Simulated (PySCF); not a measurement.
PySCF was given this input:
```python
from pyscf import gto, scf, dft

mol = gto.M(
    atom='''
O     0.08881149    1.41624147   -0.02329658
C     0.00962973    0.14136308    0.27258208
H     0.01101452    0.11356863    1.39709535
C    -1.32014766   -0.54404154   -0.11876877
C     1.24109746   -0.70477262   -0.12589560
H    -1.36361392   -0.61281193   -1.20330932
H     1.26961269   -0.77806021   -1.21063645
H    -2.16293297    0.05262281    0.21942231
H     2.15372551   -0.21826934    0.20741092
H    -1.38199246   -1.54074182    0.30800656
H     1.18021755   -1.70153345    0.30087704
''',
    basis='sto-3g',
    spin=1,
    verbose=4,
)

mf = dft.UKS(mol)
mf.xc = 'blyp'
mf.kernel()
```

Problem. What is the computed HOMO energy (BLYP/STO-3G (PySCF))?

Solution. -1.70 eV

Problem. What is the computed <S^2> (BLYP/STO-3G)?

Solution. 0.752

Problem. Predict the Mulliken (on the basis functions themselves) charges in atom order from BLYP/STO-3G.

Solution. O1 -0.13, C2 0.04, H3 0.10, C4 -0.24, C5 -0.24, H6 0.08, H7 0.08, H8 0.08, H9 0.08, H10 0.08, H11 0.08

These values belong to the state on which the SCF converged, which isn't shown to be the lowest.
